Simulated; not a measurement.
C2H7BSi, SMILES `[SiH3]B1CC1`. Charge 0, multiplicity 1.

```xyz
11

Si    0.3094    1.8124   -0.6740
B    -0.0092   -0.0376   -0.0370
C    -0.1970   -1.5413   -0.2612
C    -0.2370   -0.9784    1.1534
H     1.5900    2.2989   -0.0855
H     0.3950    1.9521   -2.1524
H    -0.7855    2.6969   -0.1844
H     0.6590   -2.1452   -0.5499
H    -1.1251   -1.8996   -0.6981
H     0.5926   -1.2017    1.8186
H    -1.1924   -0.9565    1.6705
```

(1) List the harmonic frequencies (cm⁻¹, unscaled) at PBE0-D4/def2-TZVP. (Estimate.)

(2) Is this a minimum?

Results:

(1) The program gave: 44i, 174, 185, 430, 466, 524, 589, 668, 877, 879, 890, 928, 929, 952, 957, 1008, 1191, 1292, 1396, 1434, 2204, 2208, 2221, 3121, 3124, 3185, 3201.

(2) No: 1 imaginary mode, so it is a saddle point.

Wall-clock times of runs on this molecule (11 atoms): PBE0-D4/def2-TZVP relaxation, 34 s; PBE0-D4/def2-TZVP vibrational analysis, 3.4 min. They ran on 2 threads of Arm Neoverse V1. The hosts were shared, so the times are rough. The program was a development build.
